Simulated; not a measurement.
Charge is removed step by step from the 5s1/2 level of Bk, starting from [Rn] 5f9 7s2. All-electron calculation, Dirac Kohn-Sham, BLYP, spin-unpolarised, spherical densities, point nucleus; open shells are shared between the two j in proportion to 2j + 1. Program: a radial shooting solver on a logarithmic mesh with Libxc functionals.

| removed (e) | E - E(0) (eV) | eigenvalue (eV) | E minus straight line (eV) |
|---|---|---|---|
| 0 | 0.000 | -383.61 | 0.000 |
| 0.25 | 96.420 | -387.79 | -1.674 |
| 0.5 | 193.92 | -392.23 | -2.270 |
| 0.75 | 292.55 | -396.88 | -1.728 |
| 1 | 392.37 | -401.72 | 0.000 |

Removing the whole electron costs 392.37 eV by Delta-SCF, against 383.61 eV from minus the eigenvalue at the starting occupation. Slater's transition state (half an electron removed) gives 392.23 eV. Integrating minus the eigenvalue over the occupation (Janak's theorem) gives 392.37 eV. The mean slope of the eigenvalue, de/dn, is 18.1 eV per electron.

Run times: 5 timed runs behind this took 0.24 to 0.28 s of wall time each (median 0.27 s), on one thread (processor not recorded).
